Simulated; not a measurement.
Born–Oppenheimer molecular dynamics of ClFH4OSi (8 atoms, charge 0, multiplicity 1). It starts at the highest image of a converged band, a first-order saddle point between two minima.

All numbers below come from RKS PBE0-D4/6-31G* in the program.

```
ensemble                      : NVE (velocity Verlet)
time step                     : 0.5 fs
steps asked                   : 200
starting velocities drawn for : 300 K
seed                          : 3865
```

First frame:

```xyz
8
Properties=species:S:1:pos:R:3
Si -0.222 0.088 -0.158
Cl 0.070 -1.265 2.129
H 0.914 0.873 0.337
F -0.872 0.941 -1.369
H -0.113 -1.271 -0.707
O -1.644 0.325 0.930
H -2.523 0.172 0.543
H -1.329 -0.370 1.719
```

(1) What does the run give?

(2) What happens to the structure?

(3) How do temperature and energy run in time?

## Answers

(1) The run went to its last step.

```yaml
steps_done: 200
time_covered: 100 fs
mean_temperature_over_the_second_half: 835 K
spread_of_the_potential_energy_over_the_second_half: 8.8 meV per atom
mean_potential_energy_of_the_second_half_above_the_start: -51.7 meV per atom
```

The conserved energy stayed within 0.47 meV per atom of its start (net change -0.0014 meV per atom), so the integration is sound. The kinetic energy rose, since the run started high on the potential surface and went downhill. It ends in pieces (ClH + FH3OSi), so much of that is their flight and rotation, not heat. A run of 0.1 ps of so small a system gives no equilibrium averages. The orbitals stay closed-shell, which can raise the energy where a bond breaks towards radicals; this wasn't checked here.

(2) Between its relaxed ends the band would form Si1–O6, Cl2–H8 and break Si1–Cl2, O6–H8. These pairs go: Si1–O6 1.81 → 1.70 Å, Cl2–H8 1.71 → 1.31 Å, Si1–Cl2 2.67 → 3.97 Å, O6–H8 1.10 → 2.40 Å. In the last frame they stand as after the step (other bonds may differ from the relaxed reactants and products). It ends as ClH + FH3OSi. Pairs count as bonded within 1.25 times the sum of covalent radii (0.12 Å more for H–H). Another seed would give other details.

(3) 
| time (fs) | T (K) | potential energy less start (eV) | conserved less start (meV/atom) |
| --- | --- | --- | --- |
| 0 | 300 | 0.000 | 0.00 |
| 8 | 206 | 0.073 | 0.08 |
| 16 | 151 | 0.118 | 0.33 |
| 24 | 182 | 0.094 | 0.34 |
| 32 | 401 | -0.078 | 0.12 |
| 40 | 517 | -0.167 | 0.12 |
| 48 | 713 | -0.321 | 0.01 |
| 56 | 754 | -0.350 | 0.16 |
| 64 | 752 | -0.348 | 0.29 |
| 72 | 844 | -0.420 | 0.19 |
| 80 | 823 | -0.403 | 0.27 |
| 88 | 997 | -0.541 | 0.02 |
| 96 | 919 | -0.479 | 0.08 |

Run time: 11 min on 1 thread of Arm Neoverse V1, with other jobs on the host, peak memory 0.17 GiB.
